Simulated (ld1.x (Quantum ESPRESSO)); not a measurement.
Results of a calculation; reference values are marked as such.
Hardness and transferability of assorted potentials

Generated with ld1.x 7.5 (TM, RRKJ, ultrasoft, PAW), atompaw 4.2 or ONCVPSP 4.0.1. The cutoff is in Ry: for ld1.x and atompaw files where the sum of valence levels is converged to 10 mRy in a Bessel basis, for ONCV files where the hardest occupied wave has 1 mHa per electron of residual kinetic energy. The error is the largest all-electron minus pseudo excitation energy over each file’s own test configurations (ionisations up to +4, promotions, holes and added fractions of an electron), all of which were solved. The labels leave out finer settings (local radius, basis sizes, second energies), which also bear on the numbers. Spin-polarised tests are not counted. The rows are a selection from randomly drawn settings: files with unsolved tests, undetermined cutoffs or missed reference levels are left out.

| element | potential | cutoff (Ry) | largest error (meV) | bound ghosts |
| --- | --- | --- | --- | --- |
| Al | TM, LDA (PZ), scalar-relativistic, rc 2.05/2.85/2.35 (spd), local p, core correction no, reference 3s2 3p1 | 10 | +83 | none |
| K | TM, PBEsol, scalar-relativistic, rc 2.00/1.85/2.15 (spd), local p, core correction no, reference 3s2 3p6 3d0 4s0 4p0 | 25 | +325 | none |
| V | RRKJ, PBEsol, scalar-relativistic, rc 2.45/1.25/2.20 (spd), local s, core correction yes, reference 3p6 3d3 4s1 4p0 | 80 | -961 | none |
| Ag | PAW, PBE, scalar-relativistic, rc 1.35/1.95/1.15 (spd), local smoothed, core correction yes, reference 4s2 4p6 4d8 5s0 5p0 | 80 | -11 | none |
| Po | TM, LDA (PZ), scalar-relativistic, rc 1.70/2.15 (sp), local s, core correction yes, reference 6s1.75 6p4.25 | 30 | -363 | none |
| Po | TM, PBE, fully relativistic, rc 1.75/2.15/1.75 (spd), local s, core correction yes, reference 5d10 6s2 6p4 | 60 | -257 | none |

Q: Fill in the row for Rb: RRKJ, LDA (PZ), fully relativistic, rc 3.20/1.65/2.55 (spd), local s, core correction yes, reference 4p6 5s1 5p0.

A: cutoff 45 Ry, largest error -148 meV, bound ghosts: none.

Run times: 7 timed runs behind this took 1.2 to 3.3 s of wall time each (median 1.9 s), on one thread (processor not recorded).
